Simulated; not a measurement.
Reactions of C$_{2}$H$_{9}$NSi, SMILES `CNC[SiH3]`.

Gas-phase electronic energies from the program, PBE0-D4/def2-TZVP geometries. CBS: MP2 limit from def2 TZ/QZ plus the TZ coupled-cluster correction, frozen cores. This one scheme is used for every species. DFT in def2-TZVPP. Open shells (•) are unrestricted, without spin–orbit coupling. For Br, Ga, Ge outer-core shells are correlated without core-valence functions, which leaves a few kJ/mol of doubt a bond. Scalar relativity is left out up to krypton. One conformer a species, not always the lowest. Close contacts that the SMILES don't draw, and that count in the energies: O···B 1.68 Å in `BCO`.

```json
{"reaction": "`CNC[SiH3]` + `CC(C)NC(C)C` → `CC(C)N([SiH3])C(C)C` + `CNC`", "PBE-D4 (kJ/mol)": "-41", "ωB97X-V (kJ/mol)": "-46", "CCSD(T)/CBS(def2) (kJ/mol)": "-46"}
{"reaction": "`CNC[SiH3]` + `BCO` → `BCOC` + `NC[SiH3]`", "PBE-D4 (kJ/mol)": "21", "ωB97X-V (kJ/mol)": "11", "CCSD(T)/CBS(def2) (kJ/mol)": "15"}
{"reaction": "`CNC[SiH3]` + `[SiH3][AlH][Br]` → `[CH3][Al]([SiH3])[Br]` + `NC[SiH3]`", "PBE-D4 (kJ/mol)": "-74", "ωB97X-V (kJ/mol)": "-70", "CCSD(T)/CBS(def2) (kJ/mol)": "-75"}
{"reaction": "`CNC[SiH3]` → `CNC` + `[SiH2]`", "PBE-D4 (kJ/mol)": "228", "ωB97X-V (kJ/mol)": "234", "CCSD(T)/CBS(def2) (kJ/mol)": "224"}
{"reaction": "`CNC[SiH3]` + `[NH2][GaH][SiH3]` → `[SiH3][NH][GaH][SiH3]` + `CNC`", "PBE-D4 (kJ/mol)": "-58", "ωB97X-V (kJ/mol)": "-64", "CCSD(T)/CBS(def2) (kJ/mol)": "-67"}
{"reaction": "`CNC[SiH3]` + `[CH2]1[S][GeH2]1` → `[SiH3][CH]1[S][GeH2]1` + `CNC`", "PBE-D4 (kJ/mol)": "-21", "ωB97X-V (kJ/mol)": "-21", "CCSD(T)/CBS(def2) (kJ/mol)": "-26"}
{"reaction": "`CNC[SiH3]` + `C#CO` → `C#COC[SiH3]` + CH₃NH₂", "PBE-D4 (kJ/mol)": "22", "ωB97X-V (kJ/mol)": "22", "CCSD(T)/CBS(def2) (kJ/mol)": "23"}
{"reaction": "`CNC[SiH3]` → `[CH2]` (triplet) + `NC[SiH3]`", "PBE-D4 (kJ/mol)": "418", "ωB97X-V (kJ/mol)": "423", "CCSD(T)/CBS(def2) (kJ/mol)": "410"}
{"reaction": "`CNC[SiH3]` + `N[SiH](N)O` → `N[SiH](O)N[SiH3]` + `CNC`", "PBE-D4 (kJ/mol)": "-57", "ωB97X-V (kJ/mol)": "-65", "CCSD(T)/CBS(def2) (kJ/mol)": "-65"}
{"reaction": "`CNC[SiH3]` → `[CH2][SiH3]`• + `C[NH]`•", "PBE-D4 (kJ/mol)": "343", "ωB97X-V (kJ/mol)": "345", "CCSD(T)/CBS(def2) (kJ/mol)": "350"}
```

Largest T1 diagnostic: 0.015, for `[NH2][GaH][SiH3]`.

Wall-clock times of runs on species here (3 to 25 atoms): PBE-D4/def2-TZVPP single point (22 runs), 0.3 to 5.5 s each on 2 to 4 threads, plus one NVIDIA H100 GPU for 2 of the runs; wB97X-V/def2-TZVPP single point (22 runs), 0.7 to 12 s each on 2 to 4 threads, plus one NVIDIA H100 GPU for 2 of the runs; PBE0-D4/def2-TZVP relaxation (22 runs), 1.3 to 98 s each on 2 to 4 threads, plus one NVIDIA H100 GPU for 2 of the runs; PBE0-D4/def2-TZVP vibrational analysis (17 runs), 0.9 s to 2.7 min each on 2 to 4 threads. They ran on various AMD EPYC and Arm Neoverse processors (where recorded). Some hosts and some GPUs were shared, so the times are rough. The program was a development build.
